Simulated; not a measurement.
Reactions of `F[BH][AlH2]`.

Gas-phase electronic energies from the program, PBE0-D4/def2-TZVP geometries. CBS: MP2 limit from def2 TZ/QZ plus the TZ coupled-cluster correction, frozen cores. This one scheme is used for every species, atoms too. No spin–orbit coupling; open shells (•) take unrestricted orbitals. Spin–orbit coupling would lower the free atoms: a little for Al, B, F. Each species was taken in one conformer, which may not be the lowest.

Problem. Order these by ΔE at CCSD(T)/CBS, lowest first. (Estimate.)
A. `F[BH][AlH2]` + `C[SiH](N)Cl` → `C[SiH](Cl)[NH][AlH2]` + `BF`
B. `F[BH][AlH2]` + `FBF` → `FBB(F)F` + `[AlH3]`
C. `F[BH][AlH2]` + CH₃NH₂ → `CN[BH][AlH2]` + H–F
D. `F[BH][AlH2]` + `C=CCC` → `CC/C=[CH]/[AlH2]` + `BF`
E. `F[BH][AlH2]` + `O=CBCl` → `[AlH2][BH]Cl` + `O=CBF`
F. `F[BH][AlH2]` + `FCC#CC(F)F` → `F[B](F)[AlH2]` + `CC#CC(F)F`
G. `F[BH][AlH2]` → Al• + B• + F• + 3 H•
H. `F[BH][AlH2]` + `S[SiH]1C[SiH2]1` → `[AlH2][C@H]1[SiH2][Si@@H]1S` + `BF`

Solution. F (-67.2 kcal/mol), A (-36.5 kcal/mol), H (-21.8 kcal/mol), D (-13.6 kcal/mol), C (-6.9 kcal/mol), E (-3.4 kcal/mol), B (-1.1 kcal/mol), G (+433.8 kcal/mol).

Largest T1 diagnostic: 0.018, for Al•.

Wall times of runs on species here: PBE0-D4/def2-TZVP vibrational analysis (17 runs), 1.2 s to 3.1 min each. They ran on 2 to 4 threads of various AMD EPYC, Arm Neoverse and Intel Xeon processors (where recorded), plus one NVIDIA H100 GPU for one of the runs. Some shared hosts and GPUs; development build.
